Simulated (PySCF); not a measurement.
NMR parameters of Cu(py)F

Cu(py)F, C5H5CuFN, point group C2v.

Geometry:
```
atom   x (Å)   y (Å)   z (Å)
 Cu1   0.017  -0.024  -2.807
  N2   0.007  -0.013  -0.923
  C3   0.790  -0.853  -0.226
  C4   0.812  -0.874   1.162
  C5  -0.005   0.010   1.862
  C6  -0.817   0.881   1.141
  C7  -0.782   0.839  -0.247
  H8   1.415  -1.530  -0.812
  H9   1.467  -1.578   1.680
 H10  -0.009   0.019   2.954
 H11  -1.475   1.592   1.642
 H12  -1.403   1.506  -0.849
 F13   0.015  -0.027  -4.555
```

GIAO calculations in PySCF 2.14.0 with density-fitted response routines on the PBE0-D3(BJ)/def2-SVP structure: isolated species, non-relativistic, equivalent atoms averaged; basis pcSseg-1 (pcSseg-2 on Cu).

Problem. Give the isotropic shieldings (ppm) with B3LYP, PBE, PBE0.

Solution. 
```json
{"atoms": "Cu1", "environment": "Cu bonded to F, N", "B3LYP": "239", "PBE": "-217", "PBE0": "328"}
{"atoms": "F13", "environment": "fluorine bonded to Cu", "B3LYP": "494.3", "PBE": "429.5", "PBE0": "500.5"}
{"atoms": "N2", "environment": "nitrogen bonded to 2 C, Cu", "B3LYP": "-26.2", "PBE": "-12.7", "PBE0": "-18.3"}
{"atoms": "C3/C7", "environment": "carbon bonded to C, N, H", "B3LYP": "22.5", "PBE": "28.5", "PBE0": "28.1"}
{"atoms": "C5", "environment": "carbon bonded to 2 C, H", "B3LYP": "35.1", "PBE": "41.8", "PBE0": "40.3"}
{"atoms": "C4/C6", "environment": "carbon bonded to 2 C, H", "B3LYP": "47.7", "PBE": "50.3", "PBE0": "53.4"}
{"atoms": "H8/H12", "environment": "hydrogen on a carbon bonded to C, N", "B3LYP": "22.69", "PBE": "22.61", "PBE0": "22.47"}
{"atoms": "H10", "environment": "hydrogen on a carbon bonded to 2 C", "B3LYP": "23.64", "PBE": "23.68", "PBE0": "23.36"}
{"atoms": "H9/H11", "environment": "hydrogen on a carbon bonded to 2 C", "B3LYP": "24.06", "PBE": "24.02", "PBE0": "23.79"}
{"atoms": "HOMO–LUMO gap (eV)", "environment": "–", "B3LYP": "3.59", "PBE": "1.94", "PBE0": "3.93"}
```

Problem. And the chemical shifts, against references computed in the same way?

Solution. 
```
 atoms  nucleus, reference   B3LYP     PBE    PBE0
   F13          ¹⁹F, CFCl3  -322.4  -284.8  -323.2
    N2            ¹⁵N, NH3   289.7   277.8   284.0
 C3/C7            ¹³C, TMS   156.7   151.6   156.3
    C5            ¹³C, TMS   144.2   138.2   144.1
 C4/C6            ¹³C, TMS   131.5   129.7   131.0
H8/H12             ¹H, TMS    8.69    8.58    8.80
   H10             ¹H, TMS    7.75    7.52    7.90
H9/H11             ¹H, TMS    7.32    7.18    7.47
```

Problem. Which part of the shielding of Cu1 depends on the functional?

Solution. Diamagnetic: B3LYP 2404, PBE 2403, PBE0 2404 ppm; paramagnetic: B3LYP -2165, PBE -2621, PBE0 -2077 ppm. The diamagnetic part, set mainly by inner electrons, hardly moves; the paramagnetic part goes with low-lying magnetically allowed excitations and carries the spread.

Problem. What couplings does PBE/pcJ-1 (pcSseg-1 on Cu) (spin–dipole term only in couplings to heteroatoms) give?

Solution. ¹J(C3,H8) = 178.6, ¹J(C4,H9) = 161.0, ¹J(C5,H10) = 158.8, ¹J(C3,C4) = 54.4, ¹J(C4,C5) = 52.4, ¹J(N2,C3) = -3.7, ²J(N2,H8) = -7.7, ²J(C4,H8) = 7.1, ²J(N2,F13) = -5.3, ²J(C3,H9) = 4.9, ²J(C3,C7) = -3.0, ³J(C3,C6) = 10.6, ³J(C3,H12) = 9.9, ³J(H9,H10) = 8.0 Hz (averaged over equivalent pairs; isotopes ¹³C, ¹H, ¹⁵N, ¹⁹F).

Unscaled 19F shifts against computed CFCl3 carry errors that often reach 10 to 50 ppm. Experimental scales use liquid or dissolved standards, which lie at an offset from isolated NH3 (liquid NH3: subtract about 20 ppm). Unscaled 15N shifts of sp2 nitrogen come out 20 to 40 ppm too high even then.

Wall time of the runs with 13 atoms in the input: B3LYP/pcSseg-1 Cu:pcSseg-2 NMR shielding, 65 s; PBE0/pcSseg-1 Cu:pcSseg-2 NMR shielding, 96 s; PBE/pcSseg-1 Cu:pcSseg-2 NMR shielding, 1.9 min; PBE/pcJ-1 Cu:pcSseg-1 indirect spin-spin coupling, 1.9 min. They ran on one thread of Intel Xeon at 2.7 GHz. The times give a sense of scale, and aren't a controlled comparison. The hosts were shared, so the times are rough.
